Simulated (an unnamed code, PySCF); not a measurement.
C4H12BN2, charge +1, singlet, at a GFN2-xTB geometry (a state made from the parent by changing its charge), with bond 14-6 at 1.4 times its length. Base run: CASSCF(2,2)/STO-3G (PySCF).

Input for PySCF:
```python
from pyscf import gto, scf, mcscf
import numpy

mol = gto.Mole()
mol.atom = '''
    C     2.01391861    0.27322395    1.37947186
    N     1.32198820   -0.02104132    0.13072720
    C     2.23541523   -0.34085814   -0.95926878
    B    -0.00000000   -0.00000000   -0.00000000
    N    -1.32198820    0.02104132   -0.13072720
    C    -2.07593624    1.20826268   -0.51386003
    C    -2.17339760   -1.14062850    0.09365695
    H     2.68114583    1.12381925    1.23515062
    H     1.30413558    0.50681425    2.16875317
    H     2.61004296   -0.58981271    1.67836422
    H     1.68691836   -0.55442113   -1.87297738
    H     2.90542375    0.50202622   -1.13295729
    H     2.83432089   -1.21160574   -0.68974370
    H    -2.84825769    0.92941340   -1.80120133
    H    -1.41131229    2.05343961   -0.67283278
    H    -2.78918713    1.45708778    0.27283712
    H    -1.57974164   -2.00583274    0.37705699
    H    -2.72627959   -1.36930129   -0.81824404
    H    -2.88787230   -0.92129812    0.88798260
'''
mol.basis = 'sto-3g'
mol.charge = 1
mol.verbose = 3
mol.build()

mf = scf.RHF(mol)
mf.kernel()
mc = mcscf.CASSCF(mf, 2, 2)
mc.fix_spin_(ss=0.0)
mc.kernel()
occ = numpy.linalg.eigvalsh(mc.fcisolver.make_rdm1(mc.ci, mc.ncas, mc.nelecas))[::-1]
ss = mc.fcisolver.spin_square(mc.ci, mc.ncas, mc.nelecas)[0]
print('natural occupations', occ.round(4), ' <S^2>', round(ss, 4))
```

Programs used: unnamed code, PySCF; a row that names a program was run with it.

The base run was repeated with changes; each row names its change, and settings that it needs were set with it.

```
change                                                ΔE vs base (kcal/mol)                      natural occupations  <S^2> of the state
----------------------------------------------------  ---------------------  ---------------------------------------  ------------------
base                                                                  0.000                                1.96 0.04                0.00
active space = 2 electrons, 4 orbitals                               -14.48                      1.92 0.08 0.00 0.00                0.00
active space = 8 electrons, 8 orbitals                               -52.71  1.98 1.96 1.96 1.91 0.08 0.05 0.04 0.02                0.00
orbitals = fixed (CASCI); correction = SC-NEVPT2                     -229.7                                1.99 0.01                0.00
code = unnamed; correction = SC-NEVPT2, all electrons             (withheld)                                        -                   -
active space = 8 electrons, 7 orbitals                           (withheld)                               (withheld)                0.00
state_average = 2 states                                              19.93                                        -                   -
orbitals = fixed (CASCI)                                               8.86                                1.99 0.01                0.00
active space = 6 electrons, 7 orbitals                           (withheld)                               (withheld)                0.00
solver = newton                                                       0.000                                1.96 0.04                0.00
code = unnamed                                                        -14.26                                        -                   -
```

Problem. Fill in the missing entries.

Solution. 
- code = unnamed; correction = SC-NEVPT2, all electrons, ΔE vs base (kcal/mol): -236.5
- active space = 8 electrons, 7 orbitals, ΔE vs base (kcal/mol): -37.42
- active space = 8 electrons, 7 orbitals, natural occupations: 2.00 1.97 1.96 1.91 0.08 0.04 0.03
- active space = 6 electrons, 7 orbitals, ΔE vs base (kcal/mol): -36.27
- active space = 6 electrons, 7 orbitals, natural occupations: 1.96 1.96 1.91 0.08 0.04 0.04 0.00

Active orbitals are taken around the Fermi level unless the row says otherwise; CASSCF can end in different local minima, and two programs can end on different orbitals. State-averaged rows give the lowest state.
